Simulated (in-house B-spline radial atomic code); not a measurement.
# RPA and G0W0 on B3LYP (VWN-RPA): Po II (Po+)

Configuration [Xe] 4f14 5d10 6s2 6p3, highest spin, mean-field start B3LYP (VWN-RPA). Computed with an all-electron radial atomic-structure program (B-spline basis): all electrons, scalar-relativistic (spin-free one-electron X2C), finite nucleus, each spin shell either full or empty, empty states to l = 9 with an (l + 1/2)⁻⁴ tail; G0W0 by contour deformation at full frequency.

Without the two-electron picture change, the correlation of inner shells comes somewhat too large for so heavy an element.

Spin-orbit coupling, left out, splits p levels strongly here.

Command:
```bash
python run_gw.py task.json out
```
Settings (radii: box in bohr, nucleus in fm):
```
Z                        84
electrons                83
configuration            [Xe] 4f14 5d10 6s2 6p3
hamiltonian              x2c
method                   b3lyp
lmax                     9
rms_radius               5.5628
spin_polarised           True
box_radius               23.78
intervals                70
```

Time taken, with all properties: 17 s on 1 thread of Arm Neoverse N1, with other jobs on the host.

Energies (hartree):

```
                                     term         value
                         mean-field total  -22197.98976
Hartree-Fock functional on these orbitals  -22191.40494
                      direct second order        -8.335
                    second-order exchange        2.0636
                         SOSEX correction        1.9471
```

Problem. What is the RPA correlation energy, and what remains with SOSEX?

Solution. RPA gives -7.3414 hartree (-2.41 eV per electron); RPA + SOSEX gives -5.3943, and the second-order doubles -6.2714 hartree (no singles). SOSEX takes back 27 % of the RPA value.

Quasi-particle levels (eV):

```tsv
level	occupied	mean field	Σx - vxc	Σc	QP weight	G0W0
6p up	yes	-14.631	-3.18	?	?	?
6s down	yes	-24.763	-1.57	-1.91	0.905	-28.242
6p down	no	-11.261	4.84	-2.27	0.925	-8.692
```

G0W0 = mean field + (Σx - vxc) + Σc, with Σc (partial-wave tail included) taken at the quasi-particle energy. Only the outer levels were computed. Levels of low weight are left out.

Problem. Where does G0W0 put 6p up?

Solution. At -18.230 eV, with Σc = -0.42 eV and a quasi-particle weight of 0.922. The tabulated removal energy is 19.3 ± 1.7 eV (NIST, semi-empirical); the calculation leaves out spin-orbit coupling, Breit and QED terms, and what these don't explain is the method's own error.
